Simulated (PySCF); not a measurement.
Cost against size for one kind of job: GIAO PBE0/pcSseg-1 NMR shielding, non-relativistic, gas phase in PySCF; work: shieldings, ring-centre shieldings, charges and field gradients. Hardware: an Arm Neoverse V1 with one thread, no GPU, on a shared host. Other jobs ran on the host; a repeat could differ by tens of per cent or more. Peak memory is the resident size of the whole Python process, interpreter and libraries included.

```csv
species (SMILES),atoms,electrons,basis functions,SCF cycles,wall time,peak memory
CC1=C(F)[SiH2][SiH2]1,13,62,151,14,23 s,0.66 GiB
BCc1c(Cl)c(=O)c1=O,13,72,180,15,34 s,0.81 GiB
P[SiH2]/N=C\C1CCC1,20,78,210,13,37 s,1.0 GiB
C=[N][GeH2][S][C@@H]1C[C@H]1C#N,17,100,224,13,?,?
C#C[C]1([AlH][O][GeH3])CCC1,20,100,239,13,63 s,1.0 GiB
```

Estimate the withheld figures.

`C=[N][GeH2][S][C@@H]1C[C@H]1C#N`: 60 s, 1.1 GiB.
